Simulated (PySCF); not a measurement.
# Spinor energies of No⁶⁷⁺ (nobelium, charge +67)

Start: [Ar] 3d10 4s2 4p5; 4p1/2 filled at m_j = -1/2, +1/2; 4p3/2 filled at m_j = -1/2, +1/2, +3/2. Calculated with PySCF 2.14 in an even-tempered Gaussian basis (15 s from 13 bohr⁻², ratio 2.8; 14 p from 17 bohr⁻², ratio 2.8; 9 d from 30 bohr⁻², ratio 2.8; 4 f from 73 bohr⁻², ratio 3): generalised Hartree-Fock with the X2C-1e Hamiltonian and a Gaussian nucleus; spin-orbit coupling (SO) screened by Boettger's factors.

| spinor shell | electrons | ε, screened SO (eV) | weight of nominal j (screened SO) | rms radius, screened SO (bohr) |
| --- | --- | --- | --- | --- |
| 1s1/2 | 2 | -154423.2 | 1.000 | 0.0129 |
| 2s1/2 | 2 | -33703.4 | 1.000 | 0.0525 |
| 2p1/2 | 2 | -32752.8 | 1.000 | 0.0434 |
| 2p3/2 | 4 | -26260.2 | 1.000 | 0.0544 |
| 3s1/2 | 2 | -11845.5 | 1.000 | 0.133 |
| 3p1/2 | 2 | -11427.1 | 1.000 | 0.126 |
| 3p3/2 | 4 | -9813.6 | 1.000 | 0.146 |
| 3d3/2 | 4 | -9200.4 | 1.000 | 0.125 |
| 3d5/2 | 6 | -8891.0 | 1.000 | 0.130 |
| 4s1/2 | 2 | -5643.8 | 1.000 | 0.278 |
| 4p1/2 | 2 | -5467.8 | 1.000 | 0.269 |
| 4p3/2 | 3 | -4927.7 | 1.000 | 0.294 |

```csv
quantity,screened SO
E (hartree),-32735.54428
M_J,3/2
⟨J²⟩,3.750
⟨L²⟩,2.303
⟨S²⟩,1.054
```

Each row is a mean over spinors that exchange with the open shell spreads, by up to 19.162 eV (4s1/2).

Breit and QED terms are absent; they matter most for the inner s and p1/2 levels.

Densities and radii are taken from the X2C orbitals without a picture-change correction, which distorts them close to the nucleus.

Time and hardware: the PySCF run behind this needed 10 s (wall time) on one thread of Arm Neoverse V1. The host was shared with other jobs, which can slow a run. Work shared with other runs, such as the integrals, isn't counted.
